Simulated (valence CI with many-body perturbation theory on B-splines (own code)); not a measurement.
# E1 line list for Cf83+

Calculated by configuration interaction combined with many-body perturbation theory (CI+MBPT): five valence electrons over a frozen Dirac-Fock core [Ne], radial functions for each j: 9 s, 9 p, 8 d, 6 f, 3 g, 1 h, with the one-electron correlation potential Σ1 (screened to all orders), the two-electron term Σ2, the three-electron term Σ3, Breit, model QED; selected single and double excitations, second order for the rest (own B-spline code, finite nucleus).

The last digits are not significant, and no measured levels were compared; by estimate large intervals hold to a few tenths of a per cent, small ones and those within an open d or f shell to about a per cent. Among the levels kept, up to 620 cm⁻¹ of a level comes from second order outside the variational space, and about a tenth of that is noise between levels of different J, which matters for small intervals.

Lines 1 to 50 of 226 in falling wavelength, among levels below 20132 × 10³ cm⁻¹, chosen from the strongest by gf and those to the six lowest levels. Wavelengths and rates use the calculated energies. Electric multipoles are in the length gauge, E1 and E2 with the static RPA response of the core. Weak lines are less certain than strong ones. Lines between different terms over intervals too small for the method are left out, as are lines whose strength nearly cancels. The highest levels of a list are the least certain.

Levels are named by their leading jj configuration (3d3/2^4 stands for four electrons in 3d with j = 3/2), which in mixed levels can hold well under half, so a name can repeat and another be missing. Letters in brackets count levels of one name in rising energy.

```csv
λ vac (Å),Upper,Lower,A (s⁻¹),log gf,Branch %
64.61,(3s 3p1/2^2 3p3/2 3d3/2) J=5/2 [a],(3s^2 3p1/2 3p3/2 3d3/2) J=3/2 [c],3.36e+09,-1.90,1.8
58.82,(3s 3p1/2^2 3d3/2^2) J=5/2,(3s^2 3p1/2 3d3/2^2) J=3/2,1.28e+10,-1.40,6.5
53.88,(3s 3p1/2^2 3p3/2 3d3/2) J=3/2 [b],(3s^2 3p1/2 3p3/2 3d3/2) J=3/2 [c],7.61e+09,-1.88,0.1
52.71,(3s 3p1/2^2 3p3/2 3d3/2) J=7/2,(3s^2 3p1/2 3p3/2 3d3/2) J=5/2 [b],1.92e+10,-1.19,10.8
49.51,(3s 3p1/2^2 3d3/2^2) J=1/2,(3s^2 3p1/2 3d3/2^2) J=1/2,4.63e+10,-1.47,24.4
48.50,(3s 3p1/2^2 3p3/2 3d3/2) J=1/2 [b],(3s^2 3p1/2 3p3/2 3d3/2) J=1/2 [b],1.92e+10,-1.87,0.1
47.47,(3s 3p1/2^2 3d3/2^2) J=3/2,(3s 3p1/2^2 3p3/2 3d3/2) J=5/2 [b],8.92e+09,-1.92,5.4
47.14,(3s 3p1/2^2 3p3/2 3d5/2) J=7/2 [a],(3s^2 3p1/2 3p3/2 3d5/2) J=7/2 [b],1.69e+10,-1.35,0.9
47.12,(3s 3p1/2^2 3p3/2 3d5/2) J=9/2,(3s^2 3p1/2 3p3/2 3d5/2) J=9/2,2.63e+10,-1.06,29.8
46.65,(3s 3p1/2^2 3p3/2^2) J=5/2,(3s^2 3p1/2 3p3/2^2) J=5/2,2.25e+10,-1.36,0.6
46.60,(3s 3p1/2^2 3p3/2 3d3/2) J=5/2 [a],(3s^2 3p1/2 3p3/2 3d3/2) J=7/2,5.05e+09,-2.01,2.7
46.16,(3s 3p1/2^2 3p3/2 3d5/2) J=7/2 [a],(3s^2 3p1/2 3p3/2 3d5/2) J=5/2 [b],2.62e+10,-1.17,1.3
45.41,(3s 3p1/2^2 3p3/2 3d3/2) J=5/2 [b],(3s^2 3p1/2 3p3/2 3d3/2) J=3/2 [c],8.10e+09,-1.82,0.0
45.23,(3s^2 3p1/2 3p3/2 3d3/2) J=3/2 [a],(3s^2 3p1/2 3p3/2^2) J=1/2,2.40e+08,-3.53,0.0
45.06,(3s 3p1/2^2 3p3/2 3d3/2) J=3/2 [a],(3s^2 3p1/2 3p3/2 3d3/2) J=3/2 [b],1.18e+10,-1.84,1.4
44.88,(3s 3p1/2^2 3d3/2^2) J=5/2,(3s 3p1/2^2 3p3/2 3d3/2) J=5/2 [b],2.87e+10,-1.28,14.6
44.64,(3s 3p1/2^2 3p3/2 3d3/2) J=3/2 [a],(3s^2 3p1/2 3p3/2 3d3/2) J=1/2 [a],1.05e+10,-1.90,1.2
44.31,(3s 3p1/2^2 3p3/2 3d3/2) J=1/2 [a],(3s^2 3p1/2 3p3/2 3d3/2) J=3/2 [b],3.07e+10,-1.74,15.7
44.25,(3s 3p1/2^2 3p3/2 3d5/2) J=9/2,(3s^2 3p1/2 3p3/2 3d5/2) J=7/2 [a],5.79e+10,-0.77,65.6
44.13,(3s 3p1/2^2 3p3/2^2) J=5/2,(3s^2 3p1/2 3p3/2^2) J=3/2,3.97e+10,-1.16,1.0
44.09,(3s 3p1/2^2 3p3/2 3d5/2) J=5/2,(3s^2 3p1/2 3p3/2 3d5/2) J=5/2 [a],3.78e+10,-1.18,1.0
43.95,(3s 3p1/2^2 3p3/2 3d5/2) J=7/2 [b],(3s^2 3p1/2 3p3/2 3d5/2) J=7/2 [b],7.42e+09,-1.76,0.1
43.92,(3s 3p1/2^2 3p3/2 3d3/2) J=5/2 [a],(3s^2 3p1/2 3p3/2 3d3/2) J=5/2 [a],3.67e+10,-1.20,19.7
43.90,(3s 3p1/2^2 3p3/2 3d3/2) J=1/2 [a],(3s^2 3p1/2 3p3/2 3d3/2) J=1/2 [a],2.29e+10,-1.88,11.7
43.89,(3s 3p1/2^2 3p3/2 3d3/2) J=7/2,(3s^2 3p1/2 3p3/2 3d3/2) J=7/2,3.80e+10,-1.06,21.4
43.55,(3s 3p1/2^2 3p3/2 3d3/2) J=3/2 [a],(3s^2 3p1/2 3p3/2 3d3/2) J=5/2 [a],3.09e+10,-1.45,3.6
43.55,(3s 3p1/2^2 3p3/2^2) J=1/2,(3s^2 3p1/2 3p3/2^2) J=1/2,5.58e+10,-1.50,1.0
43.33,(3s 3p1/2^2 3p3/2 3d5/2) J=5/2,(3s^2 3p1/2 3p3/2 3d5/2) J=3/2 [a],5.38e+10,-1.04,1.5
43.10,(3s 3p1/2^2 3p3/2 3d5/2) J=7/2 [b],(3s^2 3p1/2 3p3/2 3d5/2) J=5/2 [b],1.98e+10,-1.36,0.2
43.00,(3s 3p1/2^2 3p3/2 3d5/2) J=1/2,(3s^2 3p1/2 3p3/2 3d5/2) J=3/2 [b],6.53e+10,-1.44,4.0
42.94,(3s 3p1/2^2 3p3/2 3d5/2) J=3/2 [b],(3s^2 3p1/2 3p3/2 3d5/2) J=1/2,4.54e+10,-1.30,0.6
42.48,(3s 3p1/2^2 3p3/2 3d3/2) J=1/2 [a],(3s 3p1/2^2 3p3/2^2) J=1/2,3.49e+10,-1.72,17.8
42.39,(3s 3p1/2^2 3p3/2 3d5/2) J=3/2 [b],(3s^2 3p1/2 3p3/2 3d5/2) J=3/2 [b],6.00e+10,-1.19,0.8
42.15,(3s^2 3p1/2 3p3/2 3d3/2) J=1/2 [a],(3s^2 3p1/2 3p3/2^2) J=1/2,3.33e+10,-1.75,8.2
41.97,(3s 3p1/2^2 3p3/2 3d3/2) J=5/2 [a],(3s^2 3p1/2 3p3/2 3d3/2) J=3/2 [a],3.25e+10,-1.29,17.5
41.78,(3s^2 3p1/2 3p3/2 3d3/2) J=3/2 [b],(3s^2 3p1/2 3p3/2^2) J=1/2,6.58e+09,-2.16,0.1
41.76,(3s^2 3p1/2 3p3/2 3d3/2) J=3/2 [a],(3s^2 3p1/2 3p3/2^2) J=5/2,4.01e+10,-1.38,0.9
41.73,(3s 3p1/2^2 3p3/2 3d5/2) J=3/2 [a],(3s^2 3p1/2 3p3/2 3d5/2) J=5/2 [a],6.82e+10,-1.15,2.1
41.67,(3s^2 3p1/2 3d3/2 3d5/2) J=5/2 [a],(3s^2 3p1/2 3p3/2 3d5/2) J=7/2 [b],3.25e+10,-1.29,1.1
41.63,(3s 3p1/2^2 3p3/2 3d3/2) J=3/2 [a],(3s^2 3p1/2 3p3/2 3d3/2) J=3/2 [a],2.36e+10,-1.61,2.7
41.51,(3s 3p1/2^2 3p3/2 3d5/2) J=7/2 [a],(3s^2 3p1/2 3p3/2 3d5/2) J=9/2,1.99e+10,-1.39,1.0
41.50,(3s 3p1/2^2 3p3/2 3d3/2) J=7/2,(3s^2 3p1/2 3p3/2 3d3/2) J=5/2 [a],1.10e+10,-1.64,6.2
41.46,(3s 3p1/2^2 3d3/2^2) J=3/2,(3s^2 3p1/2 3d3/2^2) J=5/2,9.64e+10,-1.00,58.1
41.34,(3s 3p1/2^2 3p3/2 3d3/2) J=5/2 [b],(3s^2 3p1/2 3p3/2 3d3/2) J=5/2 [b],3.24e+10,-1.30,0.1
41.17,(3s^2 3p1/2 3d3/2 3d5/2) J=7/2 [a],(3s^2 3p1/2 3p3/2 3d5/2) J=7/2 [b],1.57e+10,-1.50,0.7
41.05,(3s 3p1/2^2 3p3/2 3d5/2) J=3/2 [a],(3s^2 3p1/2 3p3/2 3d5/2) J=3/2 [a],1.93e+10,-1.71,0.6
40.90,(3s^2 3p1/2 3d3/2 3d5/2) J=5/2 [a],(3s^2 3p1/2 3p3/2 3d5/2) J=5/2 [b],3.04e+10,-1.34,1.0
40.43,(3s^2 3p1/2 3d3/2 3d5/2) J=7/2 [a],(3s^2 3p1/2 3p3/2 3d5/2) J=5/2 [b],9.83e+09,-1.72,0.4
40.08,(3s^2 3p1/2 3d3/2^2) J=5/2,(3s^2 3p1/2 3p3/2 3d3/2) J=7/2,8.12e+10,-0.93,2.0
40.01,(3s^2 3p1/2 3d3/2 3d5/2) J=5/2 [b],(3s^2 3p1/2 3p3/2 3d5/2) J=7/2 [b],6.08e+10,-1.06,1.3
```

The calculation behind this needed 2.8 min of wall time on one thread of Arm Neoverse V1. The host was shared, so the time is rough.
